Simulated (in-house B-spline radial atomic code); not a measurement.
Ionising Bk IV (Bk3+) with different functionals

Computed with a B-spline radial code for spherical atoms: scalar-relativistic (spin-free X2C) Hamiltonian, Fermi nucleus of rms radius 5.81532 fm, spin-polarised at highest spin, spherical fractional occupations for the functionals, and exact exchange of hybrids averaged over the configuration. The ionisation energy is the difference of two self-consistent energies, [Rn] 5f8 → [Rn] 5f7, without Breit or QED terms; ε is the level of the shell that loses the electron (its least bound occupied spin orbital). There is no spin-orbit coupling in this Hamiltonian.

| method | rung | ΔSCF (eV) | -ε(5f) (eV) |
| --- | --- | --- | --- |
| PBE0 | global hybrid | 36.32 | 31.35 |
| B3LYP | global hybrid | 36.53 | 31.04 |
| TPSSh | global hybrid | 36.36 | 29.91 |
| BHandHLYP | global hybrid | ? | ? |
| r2SCAN0 | global hybrid | 35.56 | 30.65 |
| B97-1 | global hybrid | 36.44 | 31.05 |
| HSE06 | range-separated hybrid | ? | ? |
| wB97X | range-separated hybrid | 36.13 | 33.76 |
| CAM-B3LYP | range-separated hybrid | 36.39 | 32.89 |
| LC-wPBE | range-separated hybrid | 36.50 | 34.26 |

Question: What does BHandHLYP give?

Answer: ΔSCF 35.53 eV, and -ε(5f) = 33.05 eV.

Question: What does HSE06 give?

Answer: ΔSCF 36.25 eV, and -ε(5f) = 30.86 eV.

Question: Among the functionals, which spreads more, the ΔSCF values or the orbital energies?

Answer: The orbital energies: ΔSCF values span about 1.00 eV and the orbital energies 4.35 eV; here energy differences depend much less on the functional than eigenvalues do.

Question: How do they compare with the NIST value?

Answer: NIST lists 36.0 eV ± 0.4 (semi-empirical, ground level to ground level). Errors run from -0.47 to +0.53 eV; all lie within about twice that uncertainty, so the table can't rank the methods.

Time and hardware: 10 timed runs behind this took 1.3 to 11 s of wall time each (median 1.6 s), on one thread (processor not recorded).
